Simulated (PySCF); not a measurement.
C5H5, charge +1, singlet, at a GFN2-xTB geometry (a state made from the parent by changing its charge); PySCF with PBE/STO-3G.

PySCF was given this input:
```python
from pyscf import gto, scf, dft

mol = gto.M(
    atom='''
C     0.500745    0.818192   -0.329882
C    -0.705862    1.170094   -0.088733
C    -1.009651   -0.279132    0.338490
C     0.262979   -1.107492    0.193110
C     1.271335   -0.335880   -0.262403
H    -1.359705    2.012629   -0.113411
H    -1.348749   -0.270467    1.378817
H    -1.802422   -0.671869   -0.305416
H     0.292823   -2.155447    0.434830
H     2.300774   -0.509533   -0.498311
''',
    basis='sto-3g',
    charge=1,
    spin=0,
    verbose=4,
)

mf = dft.RKS(mol)
mf.xc = 'pbe'
mf.grids.atom_grid = (99, 590)
mf.grids.prune = None
mf.kernel()
```

Question: Predict the main parts of the log of this PySCF run.

Answer: 
```
PySCF version 2.14.0

[INPUT] verbose = 4
[INPUT] num. atoms = 10
[INPUT] num. electrons = 34
[INPUT] charge = 1
[INPUT] spin (= nelec alpha-beta = 2S) = 0
[INPUT] symmetry False subgroup None
[INPUT] Mole.unit = angstrom
[INPUT] Symbol           X                Y                Z      unit          X                Y                Z       unit  Magmom
[INPUT]  1 C      0.500745000000   0.818192000000  -0.329882000000 AA    0.946270908245   1.546158797310  -0.623386633424 Bohr   0.0
[INPUT]  2 C     -0.705862000000   1.170094000000  -0.088733000000 AA   -1.333885861738   2.211157199997  -0.167681068211 Bohr   0.0
[INPUT]  3 C     -1.009651000000  -0.279132000000   0.338490000000 AA   -1.907963871393  -0.527483032602   0.639653395904 Bohr   0.0
[INPUT]  4 C      0.262979000000  -1.107492000000   0.193110000000 AA    0.496958286512  -2.092856565147   0.364925011915 Bohr   0.0
[INPUT]  5 C      1.271335000000  -0.335880000000  -0.262403000000 AA    2.402474962574  -0.634721210719  -0.495869804264 Bohr   0.0
[INPUT]  6 H     -1.359705000000   2.012629000000  -0.113411000000 AA   -2.569470060202   3.803317600357  -0.214315729513 Bohr   0.0
[INPUT]  7 H     -1.348749000000  -0.270467000000   1.378817000000 AA   -2.548766220781  -0.511108555733   2.605586505894 Bohr   0.0
[INPUT]  8 H     -1.802422000000  -0.671869000000  -0.305416000000 AA   -3.406083940891  -1.269648401585  -0.577152594060 Bohr   0.0
[INPUT]  9 H      0.292823000000  -2.155447000000   0.434830000000 AA    0.553355272974  -4.073204506015   0.821709610745 Bohr   0.0
[INPUT] 10 H      2.300774000000  -0.509533000000  -0.498311000000 AA    4.347832734520  -0.962877821428  -0.941671314858 Bohr   0.0

nuclear repulsion = 150.763288515988
number of shells = 20
number of NR pGTOs = 90
number of NR cGTOs = 30
basis = sto-3g
ecp = {}

******** <class 'pyscf.dft.rks.RKS'> ********
method = RKS
initial guess = minao
damping factor = 0
level_shift factor = 0
DIIS = <class 'pyscf.scf.diis.CDIIS'>
diis_start_cycle = 1
diis_space = 8
diis_damp = 0
SCF conv_tol = 1e-09
SCF conv_tol_grad = None
SCF max_cycles = 50
direct_scf = True
direct_scf_tol = 1e-13
XC library pyscf.dft.libxc version 7.1.2
    S. Lehtola, C. Steigemann, M. J. T. Oliveira, and M. A. L. Marques,  SoftwareX 7, 1–5 (2018)
XC functionals = pbe
    J. P. Perdew, K. Burke, and M. Ernzerhof,  Phys. Rev. Lett. 77, 3865 (1996)
    J. P. Perdew, K. Burke, and M. Ernzerhof,  Phys. Rev. Lett. 78, 1396 (1997)
    J. P. Perdew, K. Burke, and M. Ernzerhof,  Phys. Rev. Lett. 77, 3865 (1996)
    J. P. Perdew, K. Burke, and M. Ernzerhof,  Phys. Rev. Lett. 78, 1396 (1997)
radial grids:
    Treutler-Ahlrichs [JCP 102, 346 (1995); DOI:10.1063/1.469408] (M4) radial grids

becke partition: Becke, JCP 88, 2547 (1988); DOI:10.1063/1.454033
pruning grids: None
grids dens level: 3
symmetrized grids: False
atomic radii adjust function: <function treutler_atomic_radii_adjust>
User specified grid scheme (99, 590)
small_rho_cutoff = 0
Set gradient conv threshold to 3.16228e-05
Initial guess from minao.
tot grids = 584104
init E= -191.592873981714
  HOMO = -0.222119898539941  LUMO = -0.0936052440181074  gap/eV = 3.49706
cycle= 1 E= -190.495438994491  delta_E=  1.1  |g|= 0.281  |ddm|= 4.43
  HOMO = -0.435883111334399  LUMO = -0.417973724838083  gap/eV = 0.48734
cycle= 2 E= -190.399459451416  delta_E= 0.096  |g|= 0.622  |ddm|= 1.01
  HOMO = -0.431715716106071  LUMO = -0.358199050692928  gap/eV = 2.00049
cycle= 3 E= -190.515339240409  delta_E= -0.116  |g|= 0.135  |ddm|= 0.787
  HOMO = -0.428778705763641  LUMO = -0.350143505915803  gap/eV = 2.13977
cycle= 4 E= -190.521253884968  delta_E= -0.00591  |g|= 0.0223  |ddm|= 0.197
  HOMO = -0.426648214167149  LUMO = -0.350917319890693  gap/eV = 2.06074
cycle= 5 E= -190.521381476688  delta_E= -0.000128  |g|= 0.0122  |ddm|= 0.0456
  HOMO = -0.427210710718025  LUMO = -0.350837913099193  gap/eV = 2.07821
cycle= 6 E= -190.521421438638  delta_E= -4e-05  |g|= 0.00645  |ddm|= 0.0237
  HOMO = -0.427471948977014  LUMO = -0.351184737544804  gap/eV = 2.07588
cycle= 7 E= -190.521435181165  delta_E= -1.37e-05  |g|= 0.0013  |ddm|= 0.00944
  HOMO = -0.427542561128324  LUMO = -0.351210138012168  gap/eV = 2.07711
cycle= 8 E= -190.521435696917  delta_E= -5.16e-07  |g|= 0.000207  |ddm|= 0.00174
  HOMO = -0.427511988053172  LUMO = -0.351185395549373  gap/eV = 2.07695
cycle= 9 E= -190.521435713972  delta_E= -1.71e-08  |g|= 1.02e-05  |ddm|= 0.000331
  HOMO = -0.427513502899088  LUMO = -0.351186765392228  gap/eV = 2.07696
cycle= 10 E= -190.521435714014  delta_E= -4.2e-11  |g|= 3.07e-06  |ddm|= 2.14e-05
  HOMO = -0.427513459381593  LUMO = -0.351186255079576  gap/eV = 2.07697
Extra cycle  E= -190.521435713998  delta_E= 1.63e-11  |g|= 7.59e-06  |ddm|= 1.49e-05
converged SCF energy = -190.521435713998
```
